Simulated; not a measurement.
Relaxation of GeF2(OH)2 (start shape: tetrahedral). Method: PBE0/def2-TZVP, restricted.

Input:
```yaml
crystal:
  periodic: [false, false, false]
  atoms:
    - { symbol: Ge, position_ang: [0.1758, 0.0, 0.4319] }
    - { symbol: F, position_ang: [0.1758, 0.0, 2.2219] }
    - { symbol: F, position_ang: [1.8634, 0.0, -0.1647] }
    - { symbol: O, position_ang: [-0.7109, 1.5358, -0.1951] }
    - { symbol: H, position_ang: [-0.3966, 1.8706, -1.0495] }
    - { symbol: O, position_ang: [-0.7109, -1.5358, -0.1951] }
    - { symbol: H, position_ang: [-0.3966, -1.8706, -1.0495] }
basis:
  gaussian: { orbitals: def2-TZVP }
hamiltonian:
  xc: pbe0
magnetization:
  spin_polarized: false
relax:
  f_tol: 0.004
  max_steps: 150
  escape_saddle: false
```

Output:

```
[...]
these checks for a lower state are left out or cut short: starts, cluster_reference, orbital_swaps, neighbouring_geometries, increment
integrals: 0.10 GiB planned
1103 factors; their error is unknown
mean field: 0.93 GiB planned
mean field evaluation 160: about -66070.0345 eV, gradient 1.4e-5 eV
mean field -66070.03453958 eV, -2428.0289854518 hartree, gradient 1.5e-5 eV, S^2 0.000000; 0 other end points of the search recorded, 0 dependent functions left out
the calculation of the forces begins
reference -66070.03455955 eV, -2428.0289861857 hartree; 34, 34 occupied and 150, 150 virtual orbitals, 1103 factors
relax step  19: F+E_penalty+E_count = -66070.03453958 eV  Δ(F+E_penalty+E_count) = -4.403e-3 eV  max|allowed force component| = 4.275e-2 eV/Å  Δτ_max = 0.0340 Å  (30 SCF iters, accepted)
these checks for a lower state are left out or cut short: starts, cluster_reference, orbital_swaps, neighbouring_geometries, increment
integrals: 0.10 GiB planned
1103 factors; their error is unknown
mean field: 0.93 GiB planned
mean field -66070.04522583 eV, -2428.0293781640 hartree, gradient 8.1e-6 eV, S^2 0.000000; 0 other end points of the search recorded, 0 dependent functions left out
the calculation of the forces begins
reference -66070.04524588 eV, -2428.0293789010 hartree; 34, 34 occupied and 150, 150 virtual orbitals, 1103 factors
relax step  20: F+E_penalty+E_count = -66070.04522583 eV  Δ(F+E_penalty+E_count) = -1.069e-2 eV  max|allowed force component| = 1.002e-1 eV/Å  Δτ_max = 0.0949 Å  (32 SCF iters, accepted)
these checks for a lower state are left out or cut short: starts, cluster_reference, orbital_swaps, neighbouring_geometries, increment
integrals: 0.10 GiB planned
1103 factors; their error is unknown
mean field: 0.93 GiB planned
mean field -66070.03751081 eV, -2428.0290946424 hartree, gradient 1.3e-5 eV, S^2 0.000000; 0 other end points of the search recorded, 0 dependent functions left out
the calculation of the forces begins
reference -66070.03753101 eV, -2428.0290953848 hartree; 34, 34 occupied and 150, 150 virtual orbitals, 1103 factors
relax step  21: F+E_penalty+E_count = -66070.03751081 eV  Δ(F+E_penalty+E_count) = +7.715e-3 eV  max|allowed force component| = 8.054e-1 eV/Å  Δτ_max = 0.1421 Å  (39 SCF iters, rejected (line search))
these checks for a lower state are left out or cut short: starts, cluster_reference, orbital_swaps, neighbouring_geometries, increment
integrals: 0.10 GiB planned
1103 factors; their error is unknown
mean field: 0.93 GiB planned
mean field -66070.05327321 eV, -2428.0296739000 hartree, gradient 1.9e-5 eV, S^2 0.000000; 0 other end points of the search recorded, 0 dependent functions left out
the calculation of the forces begins
reference -66070.05329328 eV, -2428.0296746373 hartree; 34, 34 occupied and 150, 150 virtual orbitals, 1103 factors
relax step  22: F+E_penalty+E_count = -66070.05327321 eV  Δ(F+E_penalty+E_count) = -8.047e-3 eV  max|allowed force component| = 4.987e-2 eV/Å  Δτ_max = 0.0710 Å  (30 SCF iters, accepted)
these checks for a lower state are left out or cut short: starts, cluster_reference, orbital_swaps, neighbouring_geometries, increment
integrals: 0.10 GiB planned
1103 factors; their error is unknown
mean field: 0.93 GiB planned
mean field evaluation 192: about -66070.0595 eV, gradient 3.7e-3 eV
mean field -66070.05946395 eV, -2428.0299014052 hartree, gradient 1.9e-5 eV, S^2 0.000000; 0 other end points of the search recorded, 0 dependent functions left out
the calculation of the forces begins
reference -66070.05948404 eV, -2428.0299021437 hartree; 34, 34 occupied and 150, 150 virtual orbitals, 1103 factors
relax step  23: F+E_penalty+E_count = -66070.05946395 eV  Δ(F+E_penalty+E_count) = -6.191e-3 eV  max|allowed force component| = 5.627e-2 eV/Å  Δτ_max = 0.0712 Å  (31 SCF iters, accepted)
these checks for a lower state are left out or cut short: starts, cluster_reference, orbital_swaps, neighbouring_geometries, increment
integrals: 0.10 GiB planned
1103 factors; their error is unknown
mean field: 0.93 GiB planned
mean field -66070.06402803 eV, -2428.0300691321 hartree, gradient 1.0e-5 eV, S^2 0.000000; 0 other end points of the search recorded, 0 dependent functions left out
the calculation of the forces begins
reference -66070.06404805 eV, -2428.0300698680 hartree; 34, 34 occupied and 150, 150 virtual orbitals, 1103 factors
relax step  24: F+E_penalty+E_count = -66070.06402803 eV  Δ(F+E_penalty+E_count) = -4.564e-3 eV  max|allowed force component| = 7.279e-2 eV/Å  Δτ_max = 0.1068 Å  (32 SCF iters, accepted)
these checks for a lower state are left out or cut short: starts, cluster_reference, orbital_swaps, neighbouring_geometries, increment
integrals: 0.10 GiB planned
1103 factors; their error is unknown
mean field: 0.93 GiB planned
mean field -66070.06406856 eV, -2428.0300706216 hartree, gradient 1.3e-5 eV, S^2 0.000000; 0 other end points of the search recorded, 0 dependent functions left out
the calculation of the forces begins
reference -66070.06408858 eV, -2428.0300713575 hartree; 34, 34 occupied and 150, 150 virtual orbitals, 1103 factors
relax step  25: F+E_penalty+E_count = -66070.06406856 eV  Δ(F+E_penalty+E_count) = -4.053e-5 eV  max|allowed force component| = 7.878e-2 eV/Å  Δτ_max = 0.0022 Å  (34 SCF iters, accepted)
these checks for a lower state are left out or cut short: starts, cluster_reference, orbital_swaps, neighbouring_geometries, increment
integrals: 0.10 GiB planned
1103 factors; their error is unknown
mean field: 0.93 GiB planned
mean field -66070.06477324 eV, -2428.0300965182 hartree, gradient 1.3e-5 eV, S^2 0.000000; 0 other end points of the search recorded, 0 dependent functions left out
the calculation of the forces begins
reference -66070.06479328 eV, -2428.0300972545 hartree; 34, 34 occupied and 150, 150 virtual orbitals, 1103 factors
relax step  26: F+E_penalty+E_count = -66070.06477324 eV  Δ(F+E_penalty+E_count) = -7.047e-4 eV  max|allowed force component| = 4.651e-3 eV/Å  Δτ_max = 0.0193 Å  (31 SCF iters, accepted)
these checks for a lower state are left out or cut short: starts, cluster_reference, orbital_swaps, neighbouring_geometries, increment
integrals: 0.10 GiB planned
1103 factors; their error is unknown
mean field: 0.93 GiB planned
mean field evaluation 224: about -66070.0648 eV, gradient 1.3e-5 eV
mean field -66070.06479450 eV, -2428.0300972996 hartree, gradient 1.3e-5 eV, S^2 0.000000; 0 other end points of the search recorded, 0 dependent functions left out
the calculation of the forces begins
reference -66070.06481453 eV, -2428.0300980357 hartree; 34, 34 occupied and 150, 150 virtual orbitals, 1103 factors
relax step  27: F+E_penalty+E_count = -66070.06479450 eV  Δ(F+E_penalty+E_count) = -2.126e-5 eV  max|allowed force component| = 9.343e-3 eV/Å  Δτ_max = 0.0072 Å  (32 SCF iters, accepted)
these checks for a lower state are left out or cut short: starts, cluster_reference, orbital_swaps, neighbouring_geometries, increment
integrals: 0.10 GiB planned
1103 factors; their error is unknown
mean field: 0.93 GiB planned
mean field -66070.06480133 eV, -2428.0300975506 hartree, gradient 1.3e-5 eV, S^2 0.000000; 0 other end points of the search recorded, 0 dependent functions left out
the calculation of the forces begins
reference -66070.06482136 eV, -2428.0300982867 hartree; 34, 34 occupied and 150, 150 virtual orbitals, 1103 factors
relax step  28: F+E_penalty+E_count = -66070.06480133 eV  Δ(F+E_penalty+E_count) = -6.831e-6 eV  max|allowed force component| = 1.421e-4 eV/Å  Δτ_max = 0.0017 Å  (33 SCF iters, accepted)
integrals: 0.10 GiB planned
1103 factors; their error is unknown
mean field: 0.93 GiB planned
mean field -66070.06480133 eV, -2428.0300975506 hartree, gradient 1.3e-5 eV, S^2 0.000000; 1 other end points of the search recorded, 0 dependent functions left out
the calculation of the forces begins
reference -66070.06482136 eV, -2428.0300982867 hartree; 34, 34 occupied and 150, 150 virtual orbitals, 1103 factors
Total energy: -66070.06482136 eV, -2428.0300982867 hartree
Atom 0 at     0.115693    -0.000000     0.084525 Å, force    -0.000060     0.000001    -0.000104 eV/Å
Atom 1 at     0.184505    -0.000008     1.799494 Å, force     0.000101    -0.000001    -0.000124 eV/Å
Atom 2 at     1.768742     0.000008    -0.377349 Å, force     0.000003     0.000001     0.000105 eV/Å
Atom 3 at    -0.713818     1.394925    -0.519182 Å, force     0.000041     0.000093    -0.000065 eV/Å
Atom 4 at    -0.320650     2.224344    -0.234204 Å, force    -0.000063    -0.000026     0.000126 eV/Å
Atom 5 at    -0.713811    -1.394925    -0.519192 Å, force     0.000021    -0.000047    -0.000080 eV/Å
Atom 6 at    -0.320660    -2.224343    -0.234191 Å, force    -0.000043    -0.000022     0.000142 eV/Å
Dipole moment:     0.040073     0.000000     0.028449 e Å
```

Vibrations at the relaxed geometry, end of the output:

```
WARN: phonons: modes at or below zero, which the zero-point energy, F, S and C_V leave out: 1, the lowest at -109.51 cm⁻¹ …
Total energy: -66070.06483521 eV, -2428.0300987956 hartree
Atom 0 at     0.115693    -0.000000     0.084525 Å, force     0.000247     0.000002     0.000006 eV/Å
Atom 1 at     0.184504    -0.000008     1.799494 Å, force     0.000052    -0.000001    -0.000352 eV/Å
Atom 2 at     1.768742     0.000008    -0.377349 Å, force    -0.000192     0.000001     0.000174 eV/Å
Atom 3 at    -0.713818     1.394925    -0.519182 Å, force     0.000006     0.000040    -0.000025 eV/Å
Atom 4 at    -0.320650     2.224344    -0.234204 Å, force    -0.000059    -0.000019     0.000111 eV/Å
Atom 5 at    -0.713811    -1.394925    -0.519192 Å, force    -0.000012     0.000001    -0.000039 eV/Å
Atom 6 at    -0.320660    -2.224343    -0.234191 Å, force    -0.000042    -0.000023     0.000125 eV/Å
Dipole moment:     0.040075     0.000000     0.028450 e Å
Vibrations: -109.51 191.92 213.02 226.20 263.47 263.91 271.44 711.52 740.30 782.73 796.63 920.68 954.76 3891.18 3892.21 cm⁻¹, zero-point energy 0.875327 eV
```

Outcome: the intended bonds are there, in a shape that is tetrahedral; first-order saddle, 110i cm⁻¹. The symmetry of the start probably held the run here. Following the imaginary mode down leads 0.11 kcal/mol lower, to a minimum (same bonds, tetrahedral; C2). Bonds are judged by distance (1.2 times the sum of covalent radii, 1.32 for bridging hydrogen, 1.5 where pieces are held stiffly; atoms across a flat four-ring of two O, N, S or halogen bridges, and doubly bridged s-block atoms, are not joined).
